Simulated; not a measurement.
The numbers below are computed, except where a source is named.
Tm3+, 66 electrons, occupied as [Xe] 4f12. Code: a radial shooting solver on a logarithmic mesh with Libxc functionals. Model: Dirac Kohn-Sham, LDA (Slater exchange, VWN5 correlation), spin-unpolarised, spherical densities, finite nucleus; open shells fill j = l - 1/2 first; Fermi nuclear charge, rms radius 5.2256 fm.

Normalised radial functions P(r) = r R(r) (large component), r in bohr:

r,4d3/2,5p3/2
0.00151,0.0001,0.0017
0.002014,0.0001,0.0029
0.002687,0.0003,0.0050
0.003612,0.0006,0.0086
0.004817,0.0012,0.0144
0.006425,0.0026,0.0238
0.008639,0.0054,0.0391
0.01152,0.0112,0.0615
0.01537,0.0229,0.0935
0.02066,0.0468,0.1364
0.02756,0.0913,0.1831
0.03675,0.1706,0.2211
0.04941,0.3043,0.2238
0.06591,0.4906,0.1572
0.0879,0.7028,0.0043
0.1182,0.8492,-0.2019
0.1576,0.7600,-0.3254
0.2102,0.3049,-0.2223
0.2827,-0.4829,0.1296
0.377,-1.2103,0.4519
0.5028,-1.4797,0.4021
0.6707,-1.2042,-0.0795
0.9017,-0.6714,-0.6767
1.203,-0.2602,-0.9581
1.604,-0.0653,-0.8336
2.157,-0.0090,-0.4825
2.876,-0.0006,-0.1851
3.836,0.0000,-0.0423
5.158,0.0000,-0.0046
6.879,0.0000,-0.0002

4d3/2: eigenvalue -209.84 eV, 1 radial node at r = 0.238 bohr, <r> = 0.564 bohr, 90 % of the charge inside 0.849 bohr. 5p3/2: eigenvalue -54.666 eV, 3 radial nodes at r = 0.0885, 0.257, 0.646 bohr, <r> = 1.44 bohr, 90 % of the charge inside 2.11 bohr.

Cost: the calculation behind this took 0.23 s of wall time on one thread (processor not recorded).
